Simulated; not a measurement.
Isolated molecules relaxed with PBE0-D4/def2-TZVP; ΔE leaves out vibrations. CBS: MP2 limit from def2 TZ/QZ plus the TZ coupled-cluster correction, frozen cores. This one scheme is used for every species. DFT in def2-TZVPP. B3LYP here is the variant with VWN-RPA as its local correlation; programs differ in this. One conformer a species, not always the lowest.

Consider the formal exchange of groups at the Si–N bond: `N[Si]N` + `CCC` → `CC(C)[Si]N` + NH₃.

Problem. Is it downhill or uphill in electronic energy at CCSD(T)/CBS, and by how much? (Best estimate.)

Solution. The program gave: Uphill: ΔE = +26.2 kcal/mol.

Problem. What do these levels give: BLYP-D4, PBE0-D4, r2SCAN0-D4, ωB97X-V, PBE-QIDH, PBE, BLYP, PBE0, B3LYP, HF/def2-SVP, CCSD/def2-SVP, MP2/CBS(def2)? (Estimate.)

Solution. The calculation gave: BLYP-D4 26.2, PBE0-D4 26.0, r2SCAN0-D4 27.7, ωB97X-V 27.5, PBE-QIDH 27.2, PBE 26.7, BLYP 29.5, PBE0 27.5, B3LYP 29.9, HF/def2-SVP 31.6, CCSD/def2-SVP 26.8, MP2/CBS(def2) 26.4 kcal/mol.

Largest T1 diagnostic among the species: 0.013.

In def2-TZVPP, CCSD(T) changes the Hartree–Fock value by −6.8 kcal/mol (the triples alone add −1.1 kcal/mol) and MP2 changes it by −6.5 kcal/mol. From PBE to PBE0 (25 % exact exchange), in def2-TZVPP and without D4, ΔE moves by +0.8 kcal/mol.

Wall-clock times of runs on species here (4 to 14 atoms): CCSD(T)/def2-SVP single point (4 runs), 0.51 to 7.5 s each; PBE0-D4/def2-TZVP vibrational analysis (4 runs), 7.5 s to 3.3 min each. They ran on 2 to 4 threads of various AMD EPYC and Arm Neoverse processors (where recorded). Some hosts were shared, so the times are rough. The program was a development build.
